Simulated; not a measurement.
Reactions of C$_{2}$H$_{8}$InN, SMILES `C[N](C)[InH2]`.

Program: an electronic-structure code. Geometries: PBE0-D4/def2-TZVP. ΔE: electronic, gas phase. CCSD(T)/CBS is the MP2 limit (def2-TZVPP, def2-QZVPP) plus CCSD(T) − MP2 in def2-TZVPP, frozen cores. This one scheme is used for every species, atoms too. Functionals use def2-TZVPP. Open shells (•) are unrestricted, without spin–orbit coupling. Spin–orbit coupling would lower the free atoms: a little for C; strongly for In. def2 core potentials past Kr. For In, Sn outer-core shells are correlated without core-valence functions, so the limit isn't a true one: a few kJ/mol of doubt a bond, and 10 to 20 or more in all where bonds break to atoms. Each species was taken in one conformer, which may not be the lowest.

| reaction | B2PLYP (kJ/mol) | ωB97X-V (kJ/mol) | r2SCAN-D4 (kJ/mol) | CCSD(T)/CBS(def2) (kJ/mol) |
| --- | --- | --- | --- | --- |
| `C[N](C)[InH2]` → 2 C• + 8 H• + In• + N• | 3873 | 3943 | 3915 | 3930 |
| `C[N](C)[InH2]` + `COC(=N)O` → `N=C(O)[O][InH2]` + `CN(C)C` | -60 | -64 | -61 | -62 |
| `C[N](C)[InH2]` → `C[CH2][InH][NH2]` | -76 | -72 | -73 | -82 |
| `C[N](C)[InH2]` → `[CH3][In]([CH3])[NH2]` | -116 | -106 | -109 | -121 |
| `C[N](C)[InH2]` → `[CH2][N](C)[InH2]`• + H• | 364 | 379 | 359 | 378 |
| `C[N](C)[InH2]` + `[OH][Sn][Cl]` → `C[O][Sn][Cl]` + `C[NH][InH2]` | 15 | 15 | 17 | 21 |
| `C[N](C)[InH2]` + H₂S → `[SH][InH2]` + dimethylamine | -82 | -84 | -85 | -76 |
| `C[N](C)[InH2]` + `[SiH3]`• → `C[N](C)[InH]`• + SiH₄ | -89 | -81 | -82 | -83 |
| `C[N](C)[InH2]` → `[InH3]` + `C=NC` | 124 | 134 | 137 | 143 |
| `C[N](C)[InH2]` + `N=C=O` → `O=C=[N][InH2]` + dimethylamine | -61 | -64 | -56 | -57 |

Largest T1 diagnostic: 0.019, for `C[N](C)[InH]`•.

Wall-clock times of runs on species here (3 to 13 atoms): PBE0-D4/def2-TZVPP single point (20 runs), 0.25 to 13 s each on 2 to 4 threads; PBE0-D4/def2-TZVP vibrational analysis (18 runs), 2.9 s to 2.6 min each on 2 to 4 threads, plus one NVIDIA H100 GPU for one of the runs. They ran on various AMD EPYC, Arm Neoverse and Intel Xeon processors (where recorded). Some hosts and some GPUs were shared, so the times are rough. The program was a development build.
